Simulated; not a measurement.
Results of a calculation; reference values are marked as such.
All-electron atom: Db4+ in [Rn] 5f14 6d1. Level of theory: scalar-relativistic Kohn-Sham, PBE, spin-polarised, spherical densities, finite nucleus; open shells are filled with parallel spins first (spin-orbit coupling, left out, can overturn this in heavy ions); Fermi nuclear charge, rms radius 5.96 fm (estimated from 0.836 A^(1/3) + 0.57 fm) (a radial shooting solver on a logarithmic mesh with Libxc functionals).

Local quantities along the radius. ELF = 1/(1 + alpha^2) is the electron localisation function; alpha = (tau - tau_W)/tau_unif compares the Pauli kinetic energy density with that of the uniform gas (summed over spins); r v_xc is r times the local exchange-correlation potential of spin up (hartree bohr); s = |grad rho|/(2 (3 pi^2)^(1/3) rho^(4/3)) is the reduced gradient. tau is taken from the large components.

r (bohr)    ELF    alpha   r v_xc       s
0.001376  0.999  0.02420  -0.2301  0.8438
0.00185   0.999  0.03197  -0.2665  0.7712
0.002507  0.998  0.04535  -0.3102  0.7254
0.003398  0.995  0.06988  -0.3584  0.7072
0.004568  0.986   0.1175  -0.4062  0.7150
0.006191  0.952   0.2255  -0.4506  0.7452
0.008391  0.813   0.4798  -0.4849  0.7755
0.01128   0.511   0.9782  -0.5077  0.7326
0.01529   0.335    1.408  -0.5351  0.5203
0.02072   0.471    1.059  -0.6379  0.3076
0.02786   0.706   0.6458  -0.7843  0.3059
0.03776   0.726   0.6148  -0.8796  0.4214
0.05117   0.456    1.092  -0.8889  0.4648
0.06879   0.383    1.269  -0.9530  0.2474
0.09324   0.664   0.7106   -1.188  0.2375
0.1264    0.587   0.8385   -1.234  0.4153
0.1699    0.332    1.418   -1.183  0.2670
0.2302    0.657   0.7223   -1.480  0.2057
0.3096    0.616   0.7899   -1.464  0.4685
0.4195    0.291    1.560   -1.228  0.3751
0.5686    0.624   0.7757   -1.469  0.2547
0.7644    0.554   0.8971   -1.449  0.4345
1.036     0.471    1.059   -1.326  0.5086
1.404     0.531   0.9403   -1.208  0.7132
1.888     0.362    1.328  -0.9393   1.280
2.558     0.081    3.377  -0.6221   2.581
3.467     0.009    10.41  -0.4678   5.787
4.662     0.000    47.28  -0.2614   17.66

On this mesh the ELF has minima near r = 0.015, 0.059, 0.17, 0.42, 1.0 bohr, which separate the shells, and maxima near 0.032 (0.75), 0.11 (0.69), 0.27 (0.71), 0.66 (0.63), 1.4 (0.53).

Cost: the calculation behind this took 0.51 s (wall time) on one thread (processor not recorded).
